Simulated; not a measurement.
Reactions of C2H8O2Zr, SMILES `[CH3][Zr]([CH3])([OH])[OH]`.

Computed with an electronic-structure code on PBE0-D4/def2-TZVP structures; ΔE is electronic, products minus reactants. CCSD(T)/CBS is the MP2 limit (def2-TZVPP, def2-QZVPP) plus CCSD(T) − MP2 in def2-TZVPP, frozen cores. This one scheme is used for every species. Functionals use def2-TZVPP. def2 core potentials past Kr. For Zr outer-core shells are correlated without core-valence functions, which leaves a few kJ/mol of doubt a bond. Each species was taken in one conformer, which may not be the lowest.

```
                                                                           reaction  CCSD(T)/CBS(def2) (kJ/mol)
             `[CH3][Zr]([CH3])([OH])[OH]` + H₂O → `[CH3][Zr]([OH])([OH])[OH]` + CH₄                        -182
            `[CH3][Zr]([CH3])([OH])[OH]` + NH₃ → `[CH3][Zr]([NH2])([OH])[OH]` + CH₄                        -114
              `[CH3][Zr]([CH3])([OH])[OH]` + H–F → `[CH3][Zr]([OH])([OH])[F]` + CH₄                        -232
           `[CH3][Zr]([CH3])([OH])[OH]` + CH₄ → `[CH3][Zr]([CH3])([CH3])[OH]` + H₂O                         193
`[CH3][Zr]([CH3])([OH])[OH]` + dimethylamine → `C[N](C)[Zr]([CH3])([OH])[OH]` + CH₄                           ?
```

Q: Fill in the missing values. (An estimate is asked.)

A: Computed: `[CH3][Zr]([CH3])([OH])[OH]` + dimethylamine → `C[N](C)[Zr]([CH3])([OH])[OH]` + CH₄: -123.8 kJ/mol.

Largest T1 diagnostic: 0.016, for `[CH3][Zr]([OH])([OH])[F]`.

Wall times of runs on species here (2 to 18 atoms): PBE0-D4/def2-TZVPP single point (11 runs), 0.15 to 14 s each on 2 to 4 threads, plus one NVIDIA H100 GPU for 3 of the runs; PBE0-D4/def2-TZVP vibrational analysis (10 runs), 0.8 s to 3.6 min each on 2 to 4 threads, plus one NVIDIA H100 GPU for 2 of the runs. They ran on various AMD EPYC and Arm Neoverse processors (where recorded). Some hosts and some GPUs were shared with other jobs. The program was a development build.
